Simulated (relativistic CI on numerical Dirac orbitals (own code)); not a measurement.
**Og50+: sensitivity of the levels to the model**

Base calculation: Dirac-Coulomb-Breit CI, orbitals from a KLI potential per configuration, model QED, unscaled Slater integrals.

CI space (outside the closed core [Kr] 4d10): 4f¹⁴5s²5p⁶, 4f¹⁴5s²5p⁵5d, 4f¹⁴5s²5p⁵5f, 4f¹⁴5s5p⁶5d, 4f¹⁴5s²5p⁵5g, 4f¹⁴5s5p⁶5f, 4f¹⁴5s²5p⁵6s, 4f¹⁴5s5p⁶5g, 4f¹⁴5s²5p⁵6p, 4f¹⁴5s²5p⁵6d, 4f¹⁴5s5p⁶6s, 4f¹³5s²5p⁶5d, 4f¹⁴5s²5p⁵6f, 4f¹⁴5s²5p⁵7s, 4f¹⁴5s5p⁶6p, 4f¹⁴5p⁶5d², 4f¹⁴5p⁵5d³, 4f¹⁴5p⁵5d²5f, 4f¹⁴5p⁵5d²5g, 4f¹⁴5p⁵5d²6s, 4f¹⁴5p⁶5f², 4f¹⁴5p⁵5d5f², 4f¹⁴5p⁵5f³, 4f¹⁴5p⁵5f²5g, 4f¹⁴5p⁵5f²6s, 4f¹⁴5p⁶5g², 4f¹⁴5p⁵5d5g², 4f¹⁴5p⁵5f5g², 4f¹⁴5p⁵5g³, 4f¹⁴5p⁵5g²6s. Double excitations out of closed p, d and f shells are left out; levels of such configurations are missing from the list, as are those of other unlisted configurations, and high levels can miss mixing partners. These lack a partner that the ground configuration has and come out too high: 4f¹⁴5s²5p⁵6p, 4f¹⁴5s²5p⁵6d, 4f¹³5s²5p⁶5d, 4f¹⁴5s²5p⁵6f, 4f¹⁴5s²5p⁵7s.

The lowest level and the first level of each name with at least 55 % of one term (blank where a level has no safe partner in the second run):

```tsv
Level	Base (eV)	Shift (eV)
4f¹⁴5s²5p⁶ ¹S0	0.000	0.000
4f¹⁴5s²5p⁵5d ³P°0	181.325	-15.311
4f¹⁴5s²5p⁵5d ³P°1	187.298	-21.284
4f¹⁴5s²5p⁵5d ³F°4	243.461	-74.086
4f¹⁴5s²5p⁵5d ³D°3	251.034	-74.019
4f¹⁴5s²5p⁵5d ¹P°1	269.511	
4f¹⁴5s²5p⁵5f ³D1	482.221	-74.474
4f¹⁴5s²5p⁵5f ³D2	487.804	-80.058
4f¹⁴5s²5p⁵5f ³G4	488.054	-79.920
4f¹⁴5s²5p⁵5f ³G5	501.842	-93.709
4f¹⁴5s²5p⁵5f ³F4	508.471	
4f¹⁴5s²5p⁵5f ¹D2	511.727	
4f¹⁴5s²5p⁵5d ³F°2	564.194	
4f¹⁴5s²5p⁵6s ³P°2	603.920	
4f¹⁴5s²5p⁵6s ¹P°1	607.137	
4f¹⁴5s5p⁶5d ³D1	703.393	-425.546
4f¹⁴5s5p⁶5d ³D2	706.351	-428.504
4f¹⁴5s²5p⁵5g ³F°2	733.329	-83.616
4f¹⁴5s²5p⁵5g ³F°3	737.218	-87.505
4f¹⁴5s²5p⁵5g ³H°6	738.792	-88.454
4f¹⁴5s²5p⁵5g ³G°4	740.940	
4f¹⁴5s²5p⁵5g ¹G°4	742.571
```

At this charge energies of transitions that change n are usually good to better than 1 %, and those within a shell (Δn = 0) to a few per cent.

Problem. One thing was changed in a second run, which moved the levels as shown. Which?
A. non-relativistic limit
B. QED terms removed
C. configuration mixing switched off
D. Breit term removed

Solution. A. Non-relativistic limit. Without relativity the fine structure collapses and s electrons lose their extra binding.

LS names give the leading component of a level, which can be under half, so a name can repeat, a term be missing and a line seem to break the LS rules.

Timing: of two timed runs behind this, the shorter took 3.9 s of wall time and the longer 7.4 s, on one thread of Arm Neoverse V2. The hosts were shared, so the times are rough.
